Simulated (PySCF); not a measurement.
# Trend along the halogens: MI molecules

HF with triple-zeta basis sets in PySCF, for the lowest determinant that a PBE0 search found; no spin–orbit coupling. De refers to high-spin ground-configuration atoms. A positive dipole means M(−)I(+).

```json
{"M": "F", "basis": "def2-TZVPP", "reference": "RHF", "state (unpaired electrons)": "singlet (closed shell)", "Re (Å)": "1.868", "ωe (cm⁻¹)": "700", "De (eV)": "0.80", "μ (D)": "2.14"}
{"M": "Cl", "basis": "def2-TZVPP", "reference": "RHF", "state (unpaired electrons)": "singlet (closed shell)", "Re (Å)": "2.309", "ωe (cm⁻¹)": "420", "De (eV)": "0.82", "μ (D)": "1.31"}
{"M": "Br", "basis": "x2c-TZVPPall", "reference": "RHF", "state (unpaired electrons)": "singlet (closed shell)", "Re (Å)": "2.465", "ωe (cm⁻¹)": "292", "De (eV)": "0.67", "μ (D)": "0.78"}
{"M": "I", "basis": "x2c-TZVPPall", "reference": "RHF", "state (unpaired electrons)": "singlet (closed shell)", "Re (Å)": "2.671", "ωe (cm⁻¹)": "232", "De (eV)": "0.59", "μ (D)": "n/a"}
{"M": "At", "basis": "def2-TZVPP", "reference": "RHF", "state (unpaired electrons)": "singlet (closed shell)", "Re (Å)": "2.755", "ωe (cm⁻¹)": "202", "De (eV)": "0.54", "μ (D)": "-0.82"}
```

The shortest bond is that of IF (1.868 Å), the longest that of AtI (2.755 Å).

The rows differ in basis set, which adds steps of its own.

Down a group the atoms grow and get heavier, so bonds lengthen and wavenumbers fall; this series shows no clear exception.

These are scalar-relativistic numbers at best; spin–orbit coupling would shift them, the dissociation energy most. Where the molecule has an RHF reference, its open-shell atoms are computed with UHF. Hartree–Fock leaves out correlation, which carries a large part of most bond energies and some tenths to 1 eV of ionisation energies.
